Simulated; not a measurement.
# Molecular dynamics of H₂₀SO₁₂

The input (input.yaml):

```yaml
crystal:
  lattice:
    - [7.204832, 0.0, 0.0]
    - [0.0, 7.204832, 0.0]
    - [0.0, 0.0, 7.204832]
  atoms:
    - { symbol: O, position: [0.34740153, 0.8975439, 0.98141934] }
    - { symbol: H, position: [0.33683744, 1.01198711, 0.89894741] }
    - { symbol: H, position: [0.43456747, 0.81132113, 0.9227287] }
    - { symbol: O, position: [0.47996842, 1.02335635, 0.36971598] }
    - { symbol: H, position: [0.35144256, 1.0496105, 0.40716556] }
    - { symbol: H, position: [0.46248789, 0.92850976, 0.27071612] }
    - { symbol: O, position: [0.74867163, 0.13052041, 0.64563016] }
    - { symbol: H, position: [0.80676382, 0.01950374, 0.69803221] }
    - { symbol: H, position: [0.64926025, 0.08501886, 0.56303777] }
    - { symbol: O, position: [0.89099342, 0.69367857, 0.39735291] }
    - { symbol: H, position: [0.77835943, 0.67484652, 0.31754728] }
    - { symbol: H, position: [0.92063265, 0.8251781, 0.39637109] }
    - { symbol: O, position: [0.31141766, 0.19339383, 0.77257277] }
    - { symbol: H, position: [0.2248335, 0.18094143, 0.66492901] }
    - { symbol: H, position: [0.28423338, 0.31430391, 0.82628711] }
    - { symbol: O, position: [0.58538438, 0.61542838, 0.19752934] }
    - { symbol: H, position: [0.61190131, 0.50441017, 0.12119433] }
    - { symbol: H, position: [0.47642074, 0.58070999, 0.2709357] }
    - { symbol: O, position: [0.19487367, 0.48163006, 0.30363274] }
    - { symbol: H, position: [0.17882169, 0.47419305, 0.16926447] }
    - { symbol: H, position: [0.09192239, 0.56501206, 0.34304609] }
    - { symbol: O, position: [0.64187127, 0.60662808, 0.71518694] }
    - { symbol: H, position: [0.73307636, 0.64045629, 0.6195426] }
    - { symbol: H, position: [0.63056314, 0.47265658, 0.69964168] }
    - { symbol: O, position: [0.67590804, 0.28250629, 0.03007138] }
    - { symbol: H, position: [0.67490823, 0.2289543, -0.0960649] }
    - { symbol: H, position: [0.62047103, 0.18009613, 0.10974659] }
    - { symbol: O, position: [1.09916481, 0.15948526, 0.4658023] }
    - { symbol: H, position: [1.12452598, 0.27934783, 0.40017644] }
    - { symbol: H, position: [0.9704654, 0.16708484, 0.51235511] }
    - { symbol: S, position: [0.05848205, 0.75101359, 0.93857054] }
    - { symbol: O, position: [-0.00184664, 0.84709538, 0.7702891] }
    - { symbol: O, position: [0.13275491, 0.56353649, 0.91062762] }
basis:
  ecutwfc: 420.0
kpoints:
  mp_grid: { grid: [1, 1, 1] }
hamiltonian:
  xc: pbe
scf:
  occupations: { method: fermi_dirac, width: 0.05 }
  lower_state_search: "off"
md:
  timestep: 0.5
  n_steps: 220
  ensemble: nvt_langevin
  temperature: 300.0
  initial_velocities: maxwell_boltzmann
  seed: 178584
  friction: 0.02
```

Command:

```bash
$ dft run input.yaml --threads 1 --pin off --max-ram 3072MiB --backend cpu --events-out ev --progress --plain --runs-dir out
```

It starts from a partly relaxed structure (largest force component 1.55 eV/Å).

Output, in part (step lines):

```
md step     0: t =     0.00 fs  T =   290.9 K  F+E_penalty+E_count = -8031.41336159 eV  E_kin = 1.240896 eV  (10 SCF iters)
md step     1: t =     0.50 fs  T =   282.2 K  F+E_penalty+E_count = -8031.40887948 eV  E_kin = 1.203606 eV  (9 SCF iters)
md step     2: t =     1.00 fs  T =   279.6 K  F+E_penalty+E_count = -8031.35726414 eV  E_kin = 1.192625 eV  (9 SCF iters)
md step     3: t =     1.50 fs  T =   267.0 K  F+E_penalty+E_count = -8031.27043898 eV  E_kin = 1.138913 eV  (8 SCF iters)
md step     4: t =     2.00 fs  T =   246.5 K  F+E_penalty+E_count = -8031.17014918 eV  E_kin = 1.051374 eV  (8 SCF iters)
md step     5: t =     2.50 fs  T =   230.5 K  F+E_penalty+E_count = -8031.08864665 eV  E_kin = 0.983304 eV  (6 SCF iters)
md step     6: t =     3.00 fs  T =   220.7 K  F+E_penalty+E_count = -8031.06021718 eV  E_kin = 0.941476 eV  (6 SCF iters)
md step     7: t =     3.50 fs  T =   215.0 K  F+E_penalty+E_count = -8031.08190209 eV  E_kin = 0.916963 eV  (6 SCF iters)
[... lines left out ...]
md step   220: t =   110.00 fs  T =   356.1 K  F+E_penalty+E_count = -8030.25877984 eV  E_kin = 1.519094 eV  (8 SCF iters)
```

The steps, from the saved trajectory:

```json
{"time (fs)": "0.0", "T (K)": "291", "potential energy less start (eV)": "0.000"}
{"time (fs)": "3.5", "T (K)": "215", "potential energy less start (eV)": "0.331"}
{"time (fs)": "7.0", "T (K)": "187", "potential energy less start (eV)": "0.478"}
{"time (fs)": "10.5", "T (K)": "238", "potential energy less start (eV)": "0.348"}
{"time (fs)": "14.0", "T (K)": "204", "potential energy less start (eV)": "0.533"}
{"time (fs)": "17.5", "T (K)": "170", "potential energy less start (eV)": "0.742"}
{"time (fs)": "21.0", "T (K)": "172", "potential energy less start (eV)": "0.759"}
{"time (fs)": "24.5", "T (K)": "195", "potential energy less start (eV)": "0.709"}
{"time (fs)": "28.0", "T (K)": "213", "potential energy less start (eV)": "0.629"}
{"time (fs)": "31.5", "T (K)": "222", "potential energy less start (eV)": "0.824"}
{"time (fs)": "35.0", "T (K)": "252", "potential energy less start (eV)": "0.957"}
{"time (fs)": "38.5", "T (K)": "312", "potential energy less start (eV)": "0.780"}
{"time (fs)": "42.0", "T (K)": "287", "potential energy less start (eV)": "0.917"}
{"time (fs)": "45.5", "T (K)": "226", "potential energy less start (eV)": "1.173"}
{"time (fs)": "49.0", "T (K)": "232", "potential energy less start (eV)": "1.049"}
{"time (fs)": "52.5", "T (K)": "226", "potential energy less start (eV)": "1.051"}
{"time (fs)": "56.0", "T (K)": "234", "potential energy less start (eV)": "1.064"}
{"time (fs)": "59.5", "T (K)": "292", "potential energy less start (eV)": "0.903"}
{"time (fs)": "63.0", "T (K)": "231", "potential energy less start (eV)": "1.087"}
{"time (fs)": "66.5", "T (K)": "251", "potential energy less start (eV)": "0.984"}
{"time (fs)": "70.0", "T (K)": "277", "potential energy less start (eV)": "0.870"}
{"time (fs)": "73.5", "T (K)": "256", "potential energy less start (eV)": "0.885"}
{"time (fs)": "77.0", "T (K)": "269", "potential energy less start (eV)": "0.917"}
{"time (fs)": "80.5", "T (K)": "299", "potential energy less start (eV)": "0.887"}
{"time (fs)": "84.0", "T (K)": "310", "potential energy less start (eV)": "0.854"}
{"time (fs)": "87.5", "T (K)": "313", "potential energy less start (eV)": "1.016"}
{"time (fs)": "91.0", "T (K)": "227", "potential energy less start (eV)": "1.217"}
{"time (fs)": "94.5", "T (K)": "329", "potential energy less start (eV)": "0.962"}
{"time (fs)": "98.0", "T (K)": "361", "potential energy less start (eV)": "0.873"}
{"time (fs)": "101.5", "T (K)": "343", "potential energy less start (eV)": "0.971"}
{"time (fs)": "105.0", "T (K)": "364", "potential energy less start (eV)": "0.935"}
{"time (fs)": "108.5", "T (K)": "348", "potential energy less start (eV)": "1.075"}
```

All steps were run. A run of 0.11 ps of so small a system gives no equilibrium averages. Limits of this set-up: coarse k mesh.

Mean squared displacements from the first frame to the last, about the centre of mass: O 0.13 Å², H 0.23 Å², S 0.05 Å².

Last frame:

```xyz
33
Lattice="7.2048 0.0000 0.0000 0.0000 7.2048 0.0000 0.0000 0.0000 7.2048" Properties=species:S:1:pos:R:3
O 2.663 6.367 7.313
H 2.416 7.186 6.683
H 3.269 5.708 6.873
O 3.641 7.316 2.629
H 2.880 7.399 3.239
H 3.369 6.662 1.952
O 5.543 1.068 4.604
H 6.082 0.279 4.868
H 4.963 0.809 3.882
O 6.502 5.563 2.602
H 5.591 5.328 2.271
H 6.458 5.863 3.529
O 2.131 1.197 5.794
H 1.557 1.236 4.951
H 2.032 2.059 6.222
O 4.214 4.476 1.930
H 4.331 3.859 1.172
H 3.220 4.614 1.933
O 1.371 3.801 2.231
H 1.462 3.858 1.248
H 0.716 4.468 2.496
O 4.314 4.403 5.302
H 4.161 4.300 4.293
H 4.174 3.424 5.530
O 4.485 2.241 0.513
H 4.909 1.791 -0.220
H 3.783 1.513 0.783
O 8.124 1.529 3.610
H 8.272 2.386 3.107
H 7.154 1.446 3.631
S 0.351 5.349 6.688
O 0.139 6.021 5.411
O 0.897 3.986 6.656
```

The run took 9.1 min on 1 thread of Arm Neoverse V1, on a shared host, peak memory 0.41 GiB.
